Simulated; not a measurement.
Consider the ligand exchange at the Si–S bond: `[SiH3][S][GaH][SiH3]` + `CC(N)S` → `CC(S)N[SiH3]` + `[SiH3][GaH][SH]`.

Program: an electronic-structure code. Geometries: PBE0-D4/def2-TZVP. ΔE: electronic, gas phase. CCSD(T)/CBS adds triple-zeta CCSD(T) − MP2 to the extrapolated MP2 energy (def2 sets, frozen cores). Functionals use def2-TZVPP. B3LYP here is the variant with VWN-RPA as its local correlation; programs differ in this. For Ga outer-core shells are correlated without core-valence functions, which leaves a few kJ/mol of doubt a bond. Scalar relativity is left out up to krypton. Each species was taken in one conformer, which may not be the lowest.

| level | ΔE (kcal/mol) | difference from CCSD(T)/CBS |
| --- | --- | --- |
| PBE-D4 | 1.9 | 0.4 |
| r2SCAN-D4 | 1.1 | -0.4 |
| PBE0-D4 | 2.2 | 0.7 |
| B3LYP-D4 | 0.0 | -1.5 |
| ωB97X-V | 0.9 | -0.6 |
| ωB97M-V | 0.8 | -0.7 |
| B2PLYP | 0.5 | -1.0 |
| PBE | 2.1 | 0.6 |
| r2SCAN | 1.2 | -0.3 |
| PBE0 | 2.4 | 0.9 |
| B3LYP | 0.3 | -1.2 |
| HF/def2-TZVPP | 0.6 | -0.9 |
| MP2/def2-TZVPP | 1.1 | -0.4 |
| SCS-MP2/def2-TZVPP | 0.6 | -0.9 |
| CCSD/def2-TZVPP | 0.6 | -0.9 |
| CCSD(T)/def2-TZVPP | 0.8 | -0.7 |
| HF/def2-QZVPP | 0.4 | -1.1 |
| MP2/def2-QZVPP | 1.5 | 0.0 |
| SCS-MP2/def2-QZVPP | 1.0 | -0.5 |
| HF/CBS(def2) | 0.4 | -1.1 |
| MP2/CBS(def2) | 1.9 | 0.4 |
| CCSD/CBS(def2) | 1.4 | -0.1 |
| CCSD(T)/CBS | 1.5 | 0 |

Largest T1 diagnostic among the species: 0.014.

CCSD(T)/CBS has its own doubt, a few kJ/mol and more with outer-core shells, so smaller differences from it don't rank the levels.

Wall times of runs on species here (8 to 14 atoms): PBE-D4/def2-TZVPP single point (4 runs), 2.5 to 3.8 s each; B3LYP-D4/def2-TZVPP single point (4 runs), 5.5 to 6.5 s each; MP2/def2-QZVPP single point (4 runs), 22 to 32 s each; CCSD(T)/def2-TZVPP single point (4 runs), 56 s to 9 min each. They ran on 2 to 4 threads of various AMD EPYC, Arm Neoverse and Intel Xeon processors. The hosts were shared, so the times are rough. The program was a development build.
